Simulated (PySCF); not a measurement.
acetate (C2H3O2), SMILES CC(=O)[O-], charge -1. Atoms are numbered in the order given.

```xyz
7

C     -1.3457    -0.1731     0.0129
C      0.2072     0.0204    -0.0043
O      0.9045    -1.0326    -0.0910
O      0.5985     1.2220     0.0760
H     -1.7533     0.1993     0.9759
H     -1.6293    -1.2362    -0.1172
H     -1.8095     0.4377    -0.7892
```
Charge -1, spin multiplicity 1.

Coordinates come from a PBE-D3(BJ)/def2-SVPD optimisation.

Method: PBE-D3(BJ)/def2-SVPD in PySCF.

Frequencies are harmonic and unscaled.

A small imaginary wavenumber (i) marks a very flat motion, where grid noise or a shallow saddle decides the sign.

| mode | ν (cm⁻¹) | IR (km/mol) | moving atoms (share of kinetic energy) |
|---|---|---|---|
| 1 | 18i | 0.0 | H 92 % |
| 2 | 420 | 1.8 | O 48 %, H 29 %, C 23 % |
| 3 | 587 | 3.8 | C 46 %, H 39 %, O 15 % |
| 4 | 605 | 5.9 | O 48 %, C 40 %, H 12 % |
| 5 | 849 | 47.0 | O 47 %, C 45 %, H 8 % |
| 6 | 947 | 6.2 | H 66 %, C 25 %, O 9 % |
| 7 | 981 | 2.0 | C 50 %, H 46 % |
| 8 | 1239 | 3.1 | H 77 %, C 21 % |
| 9 | 1324 | 258.6 | C 50 %, O 47 % |
| 10 | 1380 | 18.9 | H 92 % |
| 11 | 1395 | 3.0 | H 95 % |
| 12 | 1628 | 639.0 | C 70 %, O 28 % |
| 13 | 2937 | 57.6 | H 97 % |
| 14 | 3024 | 44.1 | H 91 %, C 9 % |
| 15 | 3036 | 56.5 | H 90 %, C 10 % |
